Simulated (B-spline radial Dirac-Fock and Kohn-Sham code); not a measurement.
Dipole and non-dipole photoemission parameters of Fm 5p1/2

System: neutral fermium, configuration [Rn] 5f12 7s2; threshold 367.9 eV (orbital energy of the model). Model: Dirac-Hartree-Slater photoionisation with a Latter tail; cross sections with all multipoles, angular parameters from the dipole term and its interference with E2. Program: an atomic code on a B-spline grid.

The run's input, task.json:

```json
{"items": [{
  "Z": 100,
  "q": 0,
  "cfg": [[1, 0, 2], [2, 0, 2], [2, 1, 6], [3, 0, 2], [3, 1, 6], [3, 2, 10], [4, 0, 2], [4, 1, 6], [4, 2, 10], [4, 3, 14], [5, 0, 2], [5, 1, 6], [5, 2, 10], [5, 3, 12], [6, 0, 2], [6, 1, 6], [7, 0, 2]],
  "A": 257,
  "rrms": 5.8852,
  "do": "xps",
  "hv": [59.1, 60, 68.6, 99.4, 121.0, 204.0, 255.0, 264.0, 374.0, 461.0, 516.0, 579.0, 664.0, 800, 918.0, 1486.9, 1840.0, 2000, 2180.0, 2984.4, 3920.0, 3930.0, 4000, 4330.0, 6000, 6690.0, 8047.8, 9930.0, 10800.0, 12300.0]
}]}
```

Launch: `python xray2_run.py task.json out`

```csv
hν (eV),σ (kb),β,γ,δ
461,55.9,0.980,0.598,-0.020
516,39.6,0.529,0.348,0.017
579,29.3,0.194,0.120,0.051
664,21.8,-0.013,-0.007,0.074
800,?,?,?,?
918,13.9,0.214,0.264,0.063
1486.9,8.80,1.002,0.774,0.004
1840,7.15,1.244,0.791,-0.011
2000,6.59,1.321,0.768,-0.014
2180,6.04,1.390,0.731,-0.016
2984.4,4.22,1.568,0.519,-0.020
3920,2.95,1.656,0.302,-0.020
3930,2.94,1.656,0.300,-0.020
4000,2.87,1.660,0.287,-0.020
4330,2.58,1.677,0.229,-0.019
6000,1.59,1.713,0.053,-0.018
6690,1.34,1.717,0.024,-0.017
8047.8,0.987,1.715,0.016,-0.016
9930,0.685,1.703,0.077,-0.015
10800,0.589,1.695,0.122,-0.014
12300,0.463,1.682,0.216,-0.013
```

Q: Give the values at 800 eV.

A: σ = 16.3 kb, β = 0.027, γ = 0.083, δ = 0.076.

Values without a named source are computed, but for edge energies of neutral atoms, which are taken from tables.
